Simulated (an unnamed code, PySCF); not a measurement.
Gas-phase reaction R1 + R2 → P1, each structure at its B3LYP-D3(BJ)/def2-TZVP stationary point, reached from a drawn start (curvature not checked).
R1, H2O (SMILES O) (charge 0, multiplicity 1, Z-matrix in Å and degrees):
```
O
H 1 0.9627
H 1 0.9627 2 105.24
```
P1, Ge2H8O2 (SMILES O.[GeH3][O][GeH3]) (charge 0, multiplicity 1, Z-matrix in Å and degrees):
```
O
Ge 1 1.7960
Ge 1 1.7961 2 127.11
H 3 1.5320 1 105.12 2 177.81
H 2 1.5320 1 105.11 3 -179.74
H 3 1.5389 4 112.22 1 -117.98
H 2 1.5391 5 112.19 1 117.97
H 2 1.5405 5 111.99 7 124.99
H 3 1.5407 4 111.99 6 -125.00
H 1 1.8692 2 111.77 5 39.01
O 10 0.9726 1 172.01 2 80.22
H 11 0.9616 10 105.56 1 173.35
```
R2: Ge2H6O (SMILES [GeH3][O][GeH3]), charge 0, multiplicity 1.

P less R. No zero-point or thermal terms; no spin–orbit coupling. One arrangement of each flexible species, with no search for the lowest. No counterpoise correction.

Cores are frozen in the correlated methods. In cc and def2 sets filled d and f shells under p-block atoms count as core.

Programs: unnamed code (Gaussian orbitals); PySCF for the D3/D4 terms. Each number belongs to the level named beside it.

Total energies in hartree:

| structure | PBE/def2-TZVPPD | B3LYP-D3(BJ)/def2-TZVPPD | CCSD(T)/aug-cc-pVTZ |
|---|---|---|---|
| R1 | -76.383563 | -76.470022 | -76.342293 |
| P1 | -4308.555086 | -4309.482935 | -4306.139804 |
| R2 | -4232.163073 | -4233.002641 | -4229.787804 |

### Question
Work out the reaction energy at each level in kcal/mol (1 hartree = 627.50947 kcal/mol), and say how far PBE/def2-TZVPPD lies from CCSD(T)/aug-cc-pVTZ.

### Answer
- PBE/def2-TZVPPD: (-4308.555086) − (-76.383563) − (-4232.163073) = -0.008450 hartree = -5.30 kcal/mol
- B3LYP-D3(BJ)/def2-TZVPPD: (-4309.482935) − (-76.470022) − (-4233.002641) = -0.010272 hartree = -6.45 kcal/mol
- CCSD(T)/aug-cc-pVTZ: (-4306.139804) − (-76.342293) − (-4229.787804) = -0.009707 hartree = -6.09 kcal/mol
PBE/def2-TZVPPD less CCSD(T)/aug-cc-pVTZ: 0.79 kcal/mol. CCSD(T)/aug-cc-pVTZ is the level counted from, the highest shown, and no exact or measured value.

The unnamed code is a first-principles code.
